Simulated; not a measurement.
At, configuration [Hg] 6p5. Method: Dirac Kohn-Sham, BLYP, spin-unpolarised, spherical densities, finite nucleus; open shells fill j = l - 1/2 first; Fermi nuclear charge, rms radius 5.5391 fm; computed with a radial shooting solver on a logarithmic mesh with Libxc functionals.

Normalised radial functions P(r) = r R(r) (large component), r in bohr:

r           5p3/2
0.001096   0.0024
0.001485   0.0043
0.002013   0.0074
0.00275    0.0130
0.003727   0.0222
0.005051   0.0374
0.0069     0.0624
0.009352   0.0997
0.01267    0.1528
0.01731    0.2228
0.02347    0.2949
0.03206    0.3413
0.04345    0.3070
0.05888    0.1402
0.08044   -0.1626
0.109     -0.4356
0.1478    -0.4128
0.2019     0.0601
0.2736     0.6070
0.3708     0.5746
0.5065    -0.2285
0.6865    -1.0581
0.9303    -1.2038
1.271     -0.7394
1.723     -0.2713
2.334     -0.0567
3.189     -0.0056
4.322     -0.0002
5.858     0.0000
8.003     0.0000

5p3/2: eigenvalue -108.18 eV, 3 radial nodes at r = 0.0688, 0.196, 0.471 bohr, <r> = 0.921 bohr, 90 % of the charge inside 1.32 bohr.

The calculation behind this needed 5.3 s of wall time on one thread (processor not recorded).
